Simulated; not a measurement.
# Molecular dynamics of FH7O2Si2

Input:

```yaml
crystal:
  periodic: [false, false, false]
  atoms:
    - { symbol: Si, position_ang: [0.071943, 1.108418, 0.217185] }
    - { symbol: O, position_ang: [1.467962, 0.67212, -0.84365] }
    - { symbol: O, position_ang: [-0.410203, -0.466996, 0.469913] }
    - { symbol: Si, position_ang: [-1.177695, -1.893729, 0.275498] }
    - { symbol: H, position_ang: [-1.047149, 1.684971, -0.524492] }
    - { symbol: H, position_ang: [0.433237, 1.511526, 1.57454] }
    - { symbol: H, position_ang: [1.711244, 1.739036, -0.810525] }
    - { symbol: F, position_ang: [1.106989, 2.713191, -0.355521] }
    - { symbol: H, position_ang: [2.075211, -0.02748, -0.644864] }
    - { symbol: H, position_ang: [-1.833178, -2.299641, 1.537712] }
    - { symbol: H, position_ang: [-0.195277, -2.937388, -0.105175] }
    - { symbol: H, position_ang: [-2.203184, -1.804027, -0.79072] }
basis:
  gaussian: { orbitals: def2-SVP }
hamiltonian:
  xc: hf
md:
  timestep: 0.5
  n_steps: 200
  ensemble: nve
  temperature: 300.0
  initial_velocities: maxwell_boltzmann
  seed: 6953
```

Command:

```bash
$ dft run input.yaml --threads 2 --pin off --max-ram 3072MiB --backend cpu --events-out ev --progress --plain --runs-dir out
```

It starts at the highest image of a converged band. Of that band: Neighbouring images differ by up to 1.3 eV, so the band resolves the path poorly. A vibrational analysis at the climbing image gives one clearly imaginary mode, 1084i cm⁻¹: a first-order saddle point.

Output, in part (one step line in 4, the closing report, with atoms numbered from 0):

```
md step     0: t =     0.00 fs  T =   300.0 K  F+E_penalty+E_count = -22607.43892876 eV  E_kin = 0.387780 eV  conserved = -22607.05114876 eV  (31 SCF iters)
md step     4: t =     2.00 fs  T =   239.2 K  F+E_penalty+E_count = -22607.35929455 eV  E_kin = 0.309204 eV  conserved = -22607.05009010 eV  (34 SCF iters)
md step     8: t =     4.00 fs  T =   197.0 K  F+E_penalty+E_count = -22607.30462630 eV  E_kin = 0.254673 eV  conserved = -22607.04995320 eV  (33 SCF iters)
md step    12: t =     6.00 fs  T =   222.2 K  F+E_penalty+E_count = -22607.33745460 eV  E_kin = 0.287255 eV  conserved = -22607.05019976 eV  (33 SCF iters)
md step    16: t =     8.00 fs  T =   277.7 K  F+E_penalty+E_count = -22607.40874682 eV  E_kin = 0.358949 eV  conserved = -22607.04979746 eV  (34 SCF iters)
md step    20: t =    10.00 fs  T =   394.5 K  F+E_penalty+E_count = -22607.56250598 eV  E_kin = 0.509944 eV  conserved = -22607.05256152 eV  (22 SCF iters)
md step    24: t =    12.00 fs  T =   388.2 K  F+E_penalty+E_count = -22607.54892302 eV  E_kin = 0.501731 eV  conserved = -22607.04719252 eV  (23 SCF iters)
md step    28: t =    14.00 fs  T =   633.7 K  F+E_penalty+E_count = -22607.87444618 eV  E_kin = 0.819140 eV  conserved = -22607.05530621 eV  (22 SCF iters)
md step    32: t =    16.00 fs  T =   491.8 K  F+E_penalty+E_count = -22607.68424763 eV  E_kin = 0.635690 eV  conserved = -22607.04855731 eV  (33 SCF iters)
md step    36: t =    18.00 fs  T =   687.4 K  F+E_penalty+E_count = -22607.94213864 eV  E_kin = 0.888495 eV  conserved = -22607.05364362 eV  (22 SCF iters)
md step    40: t =    20.00 fs  T =   609.7 K  F+E_penalty+E_count = -22607.83471732 eV  E_kin = 0.788137 eV  conserved = -22607.04657983 eV  (22 SCF iters)
md step    44: t =    22.00 fs  T =   759.0 K  F+E_penalty+E_count = -22608.03785762 eV  E_kin = 0.981057 eV  conserved = -22607.05680066 eV  (23 SCF iters)
md step    48: t =    24.00 fs  T =   555.7 K  F+E_penalty+E_count = -22607.76599914 eV  E_kin = 0.718284 eV  conserved = -22607.04771523 eV  (33 SCF iters)
md step    52: t =    26.00 fs  T =   781.4 K  F+E_penalty+E_count = -22608.06571871 eV  E_kin = 1.010007 eV  conserved = -22607.05571184 eV  (22 SCF iters)
md step    56: t =    28.00 fs  T =   670.3 K  F+E_penalty+E_count = -22607.91149938 eV  E_kin = 0.866407 eV  conserved = -22607.04509275 eV  (22 SCF iters)
md step    60: t =    30.00 fs  T =   853.7 K  F+E_penalty+E_count = -22608.15847721 eV  E_kin = 1.103449 eV  conserved = -22607.05502800 eV  (32 SCF iters)
md step    64: t =    32.00 fs  T =   737.0 K  F+E_penalty+E_count = -22608.00062359 eV  E_kin = 0.952611 eV  conserved = -22607.04801293 eV  (33 SCF iters)
md step    68: t =    34.00 fs  T =   986.2 K  F+E_penalty+E_count = -22608.33299808 eV  E_kin = 1.274745 eV  conserved = -22607.05825347 eV  (22 SCF iters)
md step    72: t =    36.00 fs  T =   820.9 K  F+E_penalty+E_count = -22608.10903974 eV  E_kin = 1.061157 eV  conserved = -22607.04788279 eV  (23 SCF iters)
md step    76: t =    38.00 fs  T =   891.4 K  F+E_penalty+E_count = -22608.20448456 eV  E_kin = 1.152190 eV  conserved = -22607.05229486 eV  (33 SCF iters)
md step    80: t =    40.00 fs  T =   827.4 K  F+E_penalty+E_count = -22608.11824387 eV  E_kin = 1.069442 eV  conserved = -22607.04880220 eV  (34 SCF iters)
md step    84: t =    42.00 fs  T =  1002.4 K  F+E_penalty+E_count = -22608.35364295 eV  E_kin = 1.295675 eV  conserved = -22607.05796750 eV  (32 SCF iters)
md step    88: t =    44.00 fs  T =   922.9 K  F+E_penalty+E_count = -22608.24605335 eV  E_kin = 1.192958 eV  conserved = -22607.05309510 eV  (33 SCF iters)
md step    92: t =    46.00 fs  T =   931.0 K  F+E_penalty+E_count = -22608.25388380 eV  E_kin = 1.203407 eV  conserved = -22607.05047672 eV  (33 SCF iters)
md step    96: t =    48.00 fs  T =   961.4 K  F+E_penalty+E_count = -22608.29336692 eV  E_kin = 1.242752 eV  conserved = -22607.05061520 eV  (34 SCF iters)
md step   100: t =    50.00 fs  T =   985.1 K  F+E_penalty+E_count = -22608.32769176 eV  E_kin = 1.273289 eV  conserved = -22607.05440273 eV  (32 SCF iters)
md step   104: t =    52.00 fs  T =   997.4 K  F+E_penalty+E_count = -22608.34601757 eV  E_kin = 1.289236 eV  conserved = -22607.05678180 eV  (32 SCF iters)
md step   108: t =    54.00 fs  T =   889.8 K  F+E_penalty+E_count = -22608.19924225 eV  E_kin = 1.150134 eV  conserved = -22607.04910789 eV  (33 SCF iters)
md step   112: t =    56.00 fs  T =   983.9 K  F+E_penalty+E_count = -22608.32401941 eV  E_kin = 1.271843 eV  conserved = -22607.05217687 eV  (35 SCF iters)
md step   116: t =    58.00 fs  T =   930.7 K  F+E_penalty+E_count = -22608.25245576 eV  E_kin = 1.202982 eV  conserved = -22607.04947386 eV  (33 SCF iters)
md step   120: t =    60.00 fs  T =  1094.7 K  F+E_penalty+E_count = -22608.47305585 eV  E_kin = 1.415044 eV  conserved = -22607.05801205 eV  (32 SCF iters)
md step   124: t =    62.00 fs  T =   943.4 K  F+E_penalty+E_count = -22608.26829663 eV  E_kin = 1.219501 eV  conserved = -22607.04879583 eV  (35 SCF iters)
md step   128: t =    64.00 fs  T =  1049.8 K  F+E_penalty+E_count = -22608.41070035 eV  E_kin = 1.356959 eV  conserved = -22607.05374146 eV  (34 SCF iters)
md step   132: t =    66.00 fs  T =   879.7 K  F+E_penalty+E_count = -22608.18308917 eV  E_kin = 1.137110 eV  conserved = -22607.04597876 eV  (34 SCF iters)
md step   136: t =    68.00 fs  T =  1008.6 K  F+E_penalty+E_count = -22608.36106873 eV  E_kin = 1.303752 eV  conserved = -22607.05731666 eV  (33 SCF iters)
md step   140: t =    70.00 fs  T =   753.1 K  F+E_penalty+E_count = -22608.02161517 eV  E_kin = 0.973430 eV  conserved = -22607.04818530 eV  (34 SCF iters)
md step   144: t =    72.00 fs  T =   862.8 K  F+E_penalty+E_count = -22608.17074077 eV  E_kin = 1.115207 eV  conserved = -22607.05553351 eV  (34 SCF iters)
md step   148: t =    74.00 fs  T =   683.3 K  F+E_penalty+E_count = -22607.92769825 eV  E_kin = 0.883287 eV  conserved = -22607.04441085 eV  (34 SCF iters)
md step   152: t =    76.00 fs  T =   863.1 K  F+E_penalty+E_count = -22608.17111723 eV  E_kin = 1.115681 eV  conserved = -22607.05543586 eV  (33 SCF iters)
md step   156: t =    78.00 fs  T =   682.8 K  F+E_penalty+E_count = -22607.93049128 eV  E_kin = 0.882637 eV  conserved = -22607.04785396 eV  (33 SCF iters)
md step   160: t =    80.00 fs  T =   884.7 K  F+E_penalty+E_count = -22608.20153434 eV  E_kin = 1.143579 eV  conserved = -22607.05795538 eV  (33 SCF iters)
md step   164: t =    82.00 fs  T =   766.4 K  F+E_penalty+E_count = -22608.03910593 eV  E_kin = 0.990654 eV  conserved = -22607.04845174 eV  (34 SCF iters)
md step   168: t =    84.00 fs  T =   843.8 K  F+E_penalty+E_count = -22608.14335033 eV  E_kin = 1.090662 eV  conserved = -22607.05268800 eV  (33 SCF iters)
md step   172: t =    86.00 fs  T =   713.0 K  F+E_penalty+E_count = -22607.97012669 eV  E_kin = 0.921572 eV  conserved = -22607.04855478 eV  (34 SCF iters)
md step   176: t =    88.00 fs  T =   846.5 K  F+E_penalty+E_count = -22608.15158465 eV  E_kin = 1.094181 eV  conserved = -22607.05740359 eV  (34 SCF iters)
md step   180: t =    90.00 fs  T =   824.2 K  F+E_penalty+E_count = -22608.12048157 eV  E_kin = 1.065403 eV  conserved = -22607.05507809 eV  (35 SCF iters)
md step   184: t =    92.00 fs  T =   760.1 K  F+E_penalty+E_count = -22608.03233284 eV  E_kin = 0.982559 eV  conserved = -22607.04977433 eV  (34 SCF iters)
md step   188: t =    94.00 fs  T =   795.6 K  F+E_penalty+E_count = -22608.07905412 eV  E_kin = 1.028376 eV  conserved = -22607.05067847 eV  (34 SCF iters)
md step   192: t =    96.00 fs  T =   827.1 K  F+E_penalty+E_count = -22608.12123010 eV  E_kin = 1.069048 eV  conserved = -22607.05218244 eV  (37 SCF iters)
md step   196: t =    98.00 fs  T =   931.2 K  F+E_penalty+E_count = -22608.26227484 eV  E_kin = 1.203628 eV  conserved = -22607.05864638 eV  (33 SCF iters)
md step   200: t =   100.00 fs  T =   726.4 K  F+E_penalty+E_count = -22607.98692700 eV  E_kin = 0.938891 eV  conserved = -22607.04803584 eV  (37 SCF iters)
Total energy: -22607.98692700 eV, -830.8281953232 hartree
Atom 0 at     0.098944     0.556894     0.167058 Å, force    -1.011212    -1.462477    -1.712969 eV/Å
Atom 1 at     1.450107     0.535560    -0.777789 Å, force     0.007678    -0.010696    -0.357729 eV/Å
Atom 2 at    -0.525059    -0.935286     0.578336 Å, force    -0.282590    -0.305448    -0.618454 eV/Å
Atom 3 at    -1.512598    -2.297357     0.394427 Å, force     0.750112     0.505010     0.536042 eV/Å
Atom 4 at    -0.936623     1.219649    -0.677362 Å, force     0.037600     0.098185     0.373208 eV/Å
Atom 5 at     0.472008     1.246961     1.328726 Å, force     0.169678     0.697168     1.453846 eV/Å
Atom 6 at     2.058838     3.997289     0.145942 Å, force    -1.444127     2.729693    -3.569068 eV/Å
Atom 7 at     1.748316     4.572611    -0.602614 Å, force     1.447059    -2.800799     3.571265 eV/Å
Atom 8 at     1.392604     0.867788    -1.669349 Å, force     0.014291    -0.322219     0.485408 eV/Å
Atom 9 at    -2.598736    -2.255557     1.407064 Å, force     0.078124     0.189390    -0.170160 eV/Å
Atom 10 at    -0.758917    -3.549382     0.626679 Å, force     0.241839     0.189932     0.121891 eV/Å
Atom 11 at    -2.090563    -2.492659    -0.951313 Å, force    -0.008451     0.492262    -0.113279 eV/Å
Dipole moment:    -0.073036    -0.113200     0.057443 e Å
```

The run went to its last step. The conserved energy stayed within 0.63 meV per atom of its start (net change 0.26 meV per atom), so the integration is sound. The system heated up, since it started high on the potential surface and ran downhill. A run of 0.1 ps of so small a system gives no equilibrium averages. The orbitals stay closed-shell, which can raise the energy where a bond breaks towards radicals; this wasn't checked here.

The step under study would form Si1–F8, O2–H7 and break Si1–O2, H7–F8. These pairs go: Si1–F8 1.99 → 4.41 Å, O2–H7 1.09 → 3.63 Å, Si1–O2 1.81 → 1.65 Å, H7–F8 1.23 → 0.99 Å. In the last frame they stand as before the step (other bonds may differ from the relaxed reactants and products). It ends as FH + H6O2Si2. Pairs count as bonded within 1.25 times the sum of covalent radii (0.12 Å more for H–H).

Last frame:

```xyz
12
Properties=species:S:1:pos:R:3
Si 0.099 0.557 0.167
O 1.450 0.536 -0.778
O -0.525 -0.935 0.578
Si -1.513 -2.297 0.394
H -0.937 1.220 -0.677
H 0.472 1.247 1.329
H 2.059 3.997 0.146
F 1.748 4.573 -0.603
H 1.393 0.868 -1.669
H -2.599 -2.256 1.407
H -0.759 -3.549 0.627
H -2.091 -2.493 -0.951
```

Time of the run: 4.5 min on 2 threads of Arm Neoverse V1, with other jobs on the host, peak memory 0.23 GiB.
